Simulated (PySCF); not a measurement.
PySCF job for Al(Cl)3(HOMe) (CH4AlCl3O), SMILES OC.[Cl][Al]([Cl])[Cl] (of its parts, which are bonded in the computed structure), neutral, multiplicity 1, TDDFT-PBE0/def2-SVPD. The structure is a stationary point at B3LYP-D3(BJ)/def2-SVP. The structure was generated by enumeration; whether it is a known compound was not checked.

```python
import numpy as np
from pyscf import gto, scf, dft, tdscf

mol = gto.M(
    atom='''
    Al    0.06897576   -0.12418141    0.29475330
    Cl   -0.05820911    1.91978148    0.85814412
    Cl    1.96016860   -1.05885805    0.54667707
    Cl   -1.69456532   -1.25822931    0.56809975
    C    -0.69323341    0.85208510   -2.42612618
    O     0.17559570    0.01817063   -1.62887236
    H    -0.47383917    1.91278399   -2.24182237
    H    -1.71500221    0.61814428   -2.10388329
    H    -0.56930786    0.59108994   -3.48507515
    H     1.09039794   -0.01133527   -1.95293187
    ''',
    basis='def2-SVPD',
    charge=0,
    spin=0,
    max_memory=1600,
    verbose=4,
)
mf = dft.RKS(mol, xc='pbe0').density_fit(auxbasis='def2-universal-jkfit')
mf.grids.level = 3
mf.conv_tol = 1e-9
mf.max_cycle = 100
mf.kernel()
mf.grids = dft.Grids(mol).set(level=1).build(with_non0tab=True)  # coarser grid for the response kernel
td = tdscf.TDDFT(mf)
td.singlet = True
td.nstates = 10
td.conv_tol = 1e-4
td.positive_eig_threshold = 1e-6
td.kernel(x0=td.get_init_guess(mf, 15))
td.analyze()
tt = tdscf.TDA(mf)
tt.singlet = False
tt.nstates = 4
tt.conv_tol = 1e-4
tt.positive_eig_threshold = 1e-6
tt.kernel(x0=tt.get_init_guess(mf, 9))
tt.analyze(verbose=3)
```

It prints:

```
PySCF version 2.14.0

[INPUT] verbose = 4
[INPUT] num. atoms = 10
[INPUT] num. electrons = 82
[INPUT] charge = 0
[INPUT] spin (= nelec alpha-beta = 2S) = 0
[INPUT] symmetry False subgroup None
[INPUT] Mole.unit = angstrom
[INPUT] Symbol           X                Y                Z      unit          X                Y                Z       unit  Magmom
[INPUT]  1 Al     0.068975760000  -0.124181410000   0.294753300000 AA    0.130345295634  -0.234668854662   0.557003011312 Bohr   0.0
[INPUT]  2 Cl    -0.058209110000   1.919781480000   0.858144120000 AA   -0.109999275855   3.627861216212   1.621657362206 Bohr   0.0
[INPUT]  3 Cl     1.960168600000  -1.058858050000   0.546677070000 AA    3.704181811972  -2.000951719291   1.033069940880 Bohr   0.0
[INPUT]  4 Cl    -1.694565320000  -1.258229310000   0.568099750000 AA   -3.202264354986  -2.377708797800   1.073552938934 Bohr   0.0
[INPUT]  5 C     -0.693233410000   0.852085100000  -2.426126180000 AA   -1.310021285298   1.610207473823  -4.584714023837 Bohr   0.0
[INPUT]  6 O      0.175595700000   0.018170630000  -1.628872360000 AA    0.331827781651   0.034337514211  -3.078122652274 Bohr   0.0
[INPUT]  7 H     -0.473839170000   1.912783990000  -2.241822370000 AA   -0.895426258391   3.614637876553  -4.236430299223 Bohr   0.0
[INPUT]  8 H     -1.715002210000   0.618144280000  -2.103883290000 AA   -3.240884479924   1.168123394666  -3.975763216149 Bohr   0.0
[INPUT]  9 H     -0.569307860000   0.591089940000  -3.485075150000 AA   -1.075835935962   1.116998101586  -6.585837557028 Bohr   0.0
[INPUT] 10 H      1.090397940000  -0.011335270000  -1.952931870000 AA    2.060553473390  -0.021420555848  -3.690506374235 Bohr   0.0

nuclear repulsion = 522.13591701419
number of shells = 76
number of NR pGTOs = 280
number of NR cGTOs = 180
basis = def2-SVPD
ecp = {}


[settings echo left out]
init E= -1738.03458887783
  HOMO = -0.379738835789614  LUMO = -0.060862793962237  gap/eV = 8.67706
cycle= 1 E= -1737.69012672807  delta_E= 0.344  |g|= 0.512  |ddm|= 4.61
  HOMO = -0.280798663067498  LUMO = -0.034594998675046  gap/eV = 6.69954
cycle= 2 E= -1737.68101203191  delta_E= 0.00911  |g|= 0.581  |ddm|= 1.59
  HOMO = -0.312947637432895  LUMO = -0.0342453118257775  gap/eV = 7.58388
cycle= 3 E= -1737.75197667132  delta_E= -0.071  |g|= 0.0746  |ddm|= 0.717
  HOMO = -0.320893430142635  LUMO = -0.030222486201533  gap/eV = 7.90956
cycle= 4 E= -1737.75301432427  delta_E= -0.00104  |g|= 0.0239  |ddm|= 0.107
  HOMO = -0.31959051872258  LUMO = -0.0305382642228889  gap/eV = 7.86551
cycle= 5 E= -1737.75312749429  delta_E= -0.000113  |g|= 0.00711  |ddm|= 0.0372
  HOMO = -0.319269757344836  LUMO = -0.030206026951118  gap/eV = 7.86582
cycle= 6 E= -1737.75314104072  delta_E= -1.35e-05  |g|= 0.00122  |ddm|= 0.016
  HOMO = -0.319385732952664  LUMO = -0.0302773485350425  gap/eV = 7.86704
cycle= 7 E= -1737.75314147252  delta_E= -4.32e-07  |g|= 0.000172  |ddm|= 0.00339
  HOMO = -0.319368905907365  LUMO = -0.0302792309329432  gap/eV = 7.86653
cycle= 8 E= -1737.75314148029  delta_E= -7.77e-09  |g|= 3.88e-05  |ddm|= 0.000323
  HOMO = -0.319365872343793  LUMO = -0.0302780069043505  gap/eV = 7.86648
cycle= 9 E= -1737.75314148071  delta_E= -4.26e-10  |g|= 8.51e-06  |ddm|= 7.95e-05
  HOMO = -0.319366631676663  LUMO = -0.0302786754831068  gap/eV = 7.86648
Extra cycle  E= -1737.75314148072  delta_E= -5.91e-12  |g|= 7.45e-06  |ddm|= 2.84e-05
converged SCF energy = -1737.75314148072
tot grids = 45552
Overwritten attributes  positive_eig_threshold  of <class 'pyscf.tdscf.rks.TDDFT'>


******** <class 'pyscf.tdscf.rks.TDDFT'> for <class 'pyscf.df.df_jk.DFRKS'> ********
nstates = 10 singlet
deg_eia_thresh = 1.000e-03
wfnsym = None
conv_tol = 0.0001
eigh lindep = 1e-12
eigh level_shift = 0
eigh max_cycle = 100


Excitation energies (eV)
[6.84594627 7.17596461 7.25896352 7.48023348 7.52109384 7.59773933
 7.7052499  8.02469506 8.15604965 8.21135817]

** Singlet excitation energies and oscillator strengths **
Excited State   1:      6.84595 eV    181.11 nm  f=0.0003
      41 -> 42       -0.69152
Excited State   2:      7.17596 eV    172.78 nm  f=0.0120
      40 -> 42        0.68254
Excited State   3:      7.25896 eV    170.80 nm  f=0.0180
      39 -> 42       -0.67384
Excited State   4:      7.48023 eV    165.75 nm  f=0.0425
      37 -> 42       -0.54842
      38 -> 42       -0.37847
      41 -> 43       -0.17027
Excited State   5:      7.52109 eV    164.85 nm  f=0.0405
      37 -> 42        0.40242
      38 -> 42       -0.54453
Excited State   6:      7.59774 eV    163.19 nm  f=0.0024
      38 -> 42       -0.15276
      41 -> 42       -0.11258
      41 -> 43        0.65030
      41 -> 44       -0.10627
Excited State   7:      7.70525 eV    160.91 nm  f=0.1541
      36 -> 42       -0.68509
Excited State   8:      8.02470 eV    154.50 nm  f=0.0608
      40 -> 42       -0.11295
      40 -> 43        0.65805
Excited State   9:      8.15605 eV    152.02 nm  f=0.0532
      37 -> 43        0.12898
      39 -> 43        0.63296
      39 -> 44       -0.10643
      41 -> 44        0.10297
Excited State  10:      8.21136 eV    150.99 nm  f=0.0082
      38 -> 42       -0.11675
      38 -> 43        0.65598
      38 -> 44       -0.10948

** Transition electric dipole moments (AU) **
state          X           Y           Z        Dip. S.      Osc.
  1        -0.0407     -0.0089      0.0039      0.0017      0.0003
  2        -0.0662     -0.2524     -0.0119      0.0682      0.0120
  3         0.2964     -0.0565     -0.1001      0.1011      0.0180
  4        -0.1674     -0.4424     -0.0897      0.2318      0.0425
  5         0.4422     -0.1308     -0.0862      0.2201      0.0405
  6         0.0435     -0.0973     -0.0412      0.0131      0.0024
  7        -0.0057      0.1579     -0.8896      0.8163      0.1541
  8        -0.1583     -0.5329      0.0134      0.3092      0.0608
  9        -0.4363      0.2706     -0.0537      0.2664      0.0532
 10        -0.0924      0.1356      0.1175      0.0407      0.0082

** Transition velocity dipole moments (imaginary part, AU) **
state          X           Y           Z        Dip. S.      Osc.
  1        -0.0099     -0.0017      0.0009      0.0001      0.0003
  2        -0.0168     -0.0649     -0.0029      0.0045      0.0114
  3         0.0781     -0.0155     -0.0266      0.0071      0.0176
  4        -0.0461     -0.1207     -0.0245      0.0173      0.0419
  5         0.1209     -0.0361     -0.0233      0.0165      0.0397
  6         0.0125     -0.0262     -0.0115      0.0010      0.0023
  7        -0.0022      0.0442     -0.2514      0.0652      0.1534
  8        -0.0469     -0.1582      0.0037      0.0273      0.0616
  9        -0.1312      0.0811     -0.0152      0.0240      0.0534
 10        -0.0282      0.0411      0.0351      0.0037      0.0082

** Transition magnetic dipole moments (imaginary part, AU) **
state          X           Y           Z
  1        -0.0298      0.0540     -0.6776
  2        -0.7509      0.1777      0.0510
  3        -0.2938     -1.0356     -0.2217
  4         0.2322     -0.0207     -0.0560
  5         0.0573      0.1134     -0.0309
  6         0.0646     -0.1159      0.2568
  7        -0.2000     -0.2128     -0.0166
  8        -0.6751      0.1979      0.1650
  9         0.2425      0.4427      0.0777
 10         0.1774      0.1211      0.0368
Overwritten attributes  positive_eig_threshold  of <class 'pyscf.tdscf.rks.TDA'>


******** <class 'pyscf.tdscf.rks.TDA'> for <class 'pyscf.df.df_jk.DFRKS'> ********
nstates = 4 triplet
deg_eia_thresh = 1.000e-03
wfnsym = None
conv_tol = 0.0001
eigh lindep = 1e-12
eigh level_shift = 0
eigh max_cycle = 100


Excitation energies (eV)
[6.72822488 7.03345717 7.10291493 7.2969922 ]

** Triplet excitation energies and oscillator strengths **
Excited State   1:      6.72822 eV    184.27 nm  f=0.0000
Excited State   2:      7.03346 eV    176.28 nm  f=0.0000
Excited State   3:      7.10291 eV    174.55 nm  f=0.0000
Excited State   4:      7.29699 eV    169.91 nm  f=0.0000
```

The run converged.
